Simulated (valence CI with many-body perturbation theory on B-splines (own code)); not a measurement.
**Th74+: electric-dipole lines**

Computed by configuration interaction combined with many-body perturbation theory (CI+MBPT): six valence electrons over a frozen Dirac-Fock core [Ne], a basis of 9 s, 9 p, 8 d, 6 f, 3 g, 1 h functions for each j, with the one-electron correlation potential Σ1 (screened to all orders), the two-electron term Σ2, the three-electron term Σ3, Breit, model QED; selected single and double excitations, second order for the rest, scaled by the run's own slope (own B-spline code, finite nucleus).

No measured spectrum was set against this ion. As an estimate, large intervals hold to a few tenths of a per cent, small ones and those within an open d or f shell to about a per cent. Among the levels kept, up to 1200 cm⁻¹ of a level comes from second order outside the variational space, and about a tenth of that is noise between levels of different J, which matters for small intervals.

Lines 1 to 50 of 154 in falling wavelength, among levels below 1474.1 eV, chosen from the strongest by gf and those to the six lowest levels. Wavelengths and rates use the calculated energies. Electric multipoles are in the length gauge with retardation, E1 and E2 with the static RPA response of the core. Weak lines are less certain than strong ones. Lines between different terms over intervals too small for the method are left out, as are lines whose strength nearly cancels. The highest levels of a list are the least certain.

Levels are named by their leading jj configuration (3d3/2^4 stands for four electrons in 3d with j = 3/2), which in mixed levels can hold well under half, so a name can repeat and another be missing. Letters in brackets count levels of one name in rising energy.

```
λ vac (Å)                               Upper                               Lower   A (s⁻¹)  log gf  Branch %
    258.4      (3s 3p1/2^2 3p3/2^2 3d3/2) J=4      (3s^2 3p1/2 3p3/2^2 3d5/2) J=5  2.20e+06   -3.70       0.0
    80.45      (3s 3p1/2^2 3p3/2^2 3d3/2) J=2  (3s^2 3p1/2 3p3/2^2 3d3/2) J=1 [d]  4.49e+08   -2.66       0.0
    72.71      (3s 3p1/2^2 3p3/2^2 3d3/2) J=2  (3s^2 3p1/2 3p3/2^2 3d3/2) J=1 [c]  7.84e+08   -2.51       0.0
    70.65      (3s 3p1/2^2 3p3/2^2 3d3/2) J=1  (3s^2 3p1/2 3p3/2^2 3d3/2) J=1 [c]  4.54e+08   -2.99       0.0
    69.05      (3s 3p1/2^2 3p3/2^2 3d3/2) J=2  (3s^2 3p1/2 3p3/2^2 3d3/2) J=2 [c]  1.06e+09   -2.42       0.1
    67.19      (3s 3p1/2^2 3p3/2^2 3d3/2) J=1  (3s^2 3p1/2 3p3/2^2 3d3/2) J=2 [c]  7.85e+08   -2.80       0.0
    64.77      (3s 3p1/2^2 3p3/2^2 3d3/2) J=3  (3s^2 3p1/2 3p3/2^2 3d3/2) J=2 [c]  5.38e+09   -1.63       0.2
    64.76      (3s 3p1/2^2 3p3/2^2 3d3/2) J=2  (3s^2 3p1/2 3p3/2^2 3d3/2) J=3 [b]  3.22e+08   -3.00       0.0
    60.98      (3s 3p1/2^2 3p3/2^2 3d3/2) J=3  (3s^2 3p1/2 3p3/2^2 3d3/2) J=3 [b]  1.55e+09   -2.22       0.1
    59.23      (3s 3p1/2^2 3p3/2^2 3d3/2) J=2  (3s^2 3p1/2 3p3/2^2 3d3/2) J=2 [b]  1.12e+08   -3.53       0.0
    59.02      (3s 3p1/2^2 3p3/2^2 3d3/2) J=4  (3s^2 3p1/2 3p3/2^2 3d3/2) J=3 [b]  1.40e+10   -1.18       0.5
    57.86      (3s 3p1/2^2 3p3/2^2 3d3/2) J=1  (3s^2 3p1/2 3p3/2^2 3d3/2) J=2 [b]  2.54e+08   -3.42       0.0
    56.05      (3s 3p1/2^2 3p3/2^2 3d3/2) J=3  (3s^2 3p1/2 3p3/2^2 3d3/2) J=2 [b]  1.04e+09   -2.47       0.0
    52.35      (3s 3p1/2^2 3p3/2^2 3d3/2) J=2  (3s^2 3p1/2 3p3/2^2 3d3/2) J=3 [a]  4.94e+09   -1.99       0.3
    51.66      (3s 3p1/2^2 3p3/2^2 3d3/2) J=2  (3s^2 3p1/2 3p3/2^2 3d3/2) J=1 [b]  2.12e+09   -2.37       0.1
    51.64      (3s 3p1/2^2 3p3/2^2 3d3/2) J=3      (3s^2 3p1/2 3p3/2^2 3d3/2) J=4  3.15e+09   -2.05       0.1
    51.27            (3s 3p1/2^2 3p3/2^3) J=2            (3s^2 3p1/2 3p3/2^3) J=2  2.07e+10   -1.39       0.5
    50.61      (3s 3p1/2^2 3p3/2^2 3d3/2) J=1  (3s^2 3p1/2 3p3/2^2 3d3/2) J=1 [b]  1.83e+10   -1.68       0.8
    50.26      (3s 3p1/2^2 3p3/2^2 3d3/2) J=2  (3s^2 3p1/2 3p3/2^2 3d3/2) J=2 [a]  2.35e+10   -1.35       1.4
    50.23      (3s 3p1/2^2 3p3/2^2 3d3/2) J=4      (3s^2 3p1/2 3p3/2^2 3d3/2) J=4  2.36e+10   -1.09       0.9
    49.85      (3s 3p1/2^2 3p3/2^2 3d3/2) J=3  (3s^2 3p1/2 3p3/2^2 3d3/2) J=3 [a]  2.43e+10   -1.20       1.0
    49.69      (3s 3p1/2^2 3p3/2^2 3d3/2) J=1      (3s^2 3p1/2 3p3/2^2 3d3/2) J=0  1.06e+10   -1.93       0.5
    49.27      (3s 3p1/2^2 3p3/2^2 3d3/2) J=1  (3s^2 3p1/2 3p3/2^2 3d3/2) J=2 [a]  1.53e+10   -1.78       0.7
    48.95            (3s 3p1/2^2 3p3/2^3) J=2            (3s^2 3p1/2 3p3/2^3) J=1  3.14e+10   -1.25       0.7
    48.53      (3s 3p1/2^2 3p3/2^2 3d3/2) J=4  (3s^2 3p1/2 3p3/2^2 3d3/2) J=3 [a]  1.16e+10   -1.44       0.4
    47.95      (3s 3p1/2^2 3p3/2^2 3d3/2) J=3  (3s^2 3p1/2 3p3/2^2 3d3/2) J=2 [a]  1.56e+10   -1.43       0.6
    47.28      (3s 3p1/2^2 3p3/2^2 3d3/2) J=2  (3s^2 3p1/2 3p3/2^2 3d3/2) J=1 [a]  2.47e+10   -1.38       1.5
    47.18  (3s^2 3p1/2 3p3/2^2 3d3/2) J=1 [a]            (3s^2 3p1/2 3p3/2^3) J=2  3.31e+10   -1.48       1.0
    46.40      (3s 3p1/2^2 3p3/2^2 3d3/2) J=1  (3s^2 3p1/2 3p3/2^2 3d3/2) J=1 [a]  4.65e+09   -2.35       0.2
    45.20  (3s^2 3p1/2 3p3/2^2 3d3/2) J=1 [a]            (3s^2 3p1/2 3p3/2^3) J=1  1.56e+10   -1.84       0.5
    44.54  (3s^2 3p1/2 3p3/2^2 3d3/2) J=2 [a]            (3s^2 3p1/2 3p3/2^3) J=2  6.20e+09   -2.04      39.2
    43.49  (3s^2 3p1/2 3p3/2^2 3d3/2) J=1 [b]            (3s^2 3p1/2 3p3/2^3) J=2  6.20e+10   -1.28       2.3
    43.02      (3s 3p1/2^2 3p3/2^2 3d3/2) J=1            (3s 3p1/2^2 3p3/2^3) J=2  3.78e+10   -1.50       1.7
    43.02  (3s^2 3p1/2 3p3/2^2 3d3/2) J=3 [a]            (3s^2 3p1/2 3p3/2^3) J=2  6.26e+09   -1.92       2.4
    42.94      (3s^2 3p1/2^2 3d3/2 3d5/2) J=2      (3s^2 3p1/2^2 3p3/2 3d5/2) J=1  1.09e+10   -1.82       1.3
    42.88      (3s^2 3p1/2^2 3p3/2 3d3/2) J=1          (3s^2 3p1/2^2 3p3/2^2) J=0  1.02e+10   -2.07      28.5
    42.77  (3s^2 3p1/2 3p3/2^2 3d3/2) J=2 [a]            (3s^2 3p1/2 3p3/2^3) J=1  3.39e+09   -2.33      21.4
    42.75      (3s^2 3p1/2^2 3d3/2 3d5/2) J=3      (3s^2 3p1/2^2 3p3/2 3d5/2) J=3  6.67e+09   -1.89       0.9
    42.46      (3s^2 3p1/2 3p3/2^2 3d3/2) J=0            (3s^2 3p1/2 3p3/2^3) J=1  2.76e+10   -2.13      80.7
    42.01      (3s 3p1/2^2 3p3/2^2 3d3/2) J=3            (3s 3p1/2^2 3p3/2^3) J=2  1.95e+10   -1.44       0.8
    41.88      (3s^2 3p1/2^2 3d3/2 3d5/2) J=1      (3s^2 3p1/2^2 3p3/2 3d5/2) J=1  5.15e+09   -2.39       0.6
    40.91      (3s^2 3p1/2^2 3p3/2 3d3/2) J=2          (3s^2 3p1/2^2 3p3/2^2) J=2  1.59e+10   -1.70     100.0
    40.78      (3s^2 3p1/2^2 3d3/2 3d5/2) J=2      (3s^2 3p1/2^2 3p3/2 3d5/2) J=3  1.11e+10   -1.86       1.3
    40.69          (3s^2 3p1/2^2 3d3/2^2) J=2      (3s^2 3p1/2^2 3p3/2 3d3/2) J=1  1.64e+10   -1.69      33.6
    40.69          (3s^2 3p1/2^2 3d3/2^2) J=2      (3s^2 3p1/2^2 3p3/2 3d3/2) J=3  1.38e+10   -1.77      28.2
    40.08      (3s^2 3p1/2^2 3d3/2 3d5/2) J=4      (3s^2 3p1/2^2 3p3/2 3d5/2) J=3  7.40e+09   -1.79       0.8
    39.68      (3s^2 3p1/2^2 3d3/2 3d5/2) J=3      (3s^2 3p1/2^2 3p3/2 3d5/2) J=2  1.25e+10   -1.68       1.6
    39.39      (3s^2 3p1/2^2 3p3/2 3d3/2) J=3          (3s^2 3p1/2^2 3p3/2^2) J=2  5.32e+09   -2.06     100.0
    39.39      (3s^2 3p1/2^2 3p3/2 3d3/2) J=1          (3s^2 3p1/2^2 3p3/2^2) J=2  2.56e+10   -1.75      71.5
    39.27  (3s^2 3p1/2 3p3/2^2 3d3/2) J=2 [b]            (3s^2 3p1/2 3p3/2^3) J=2  7.68e+09   -2.05       0.7
```

The calculation behind this took 7.2 min (wall time) on one thread of Intel Xeon at 2.3 GHz. The host was shared, so the time is rough.
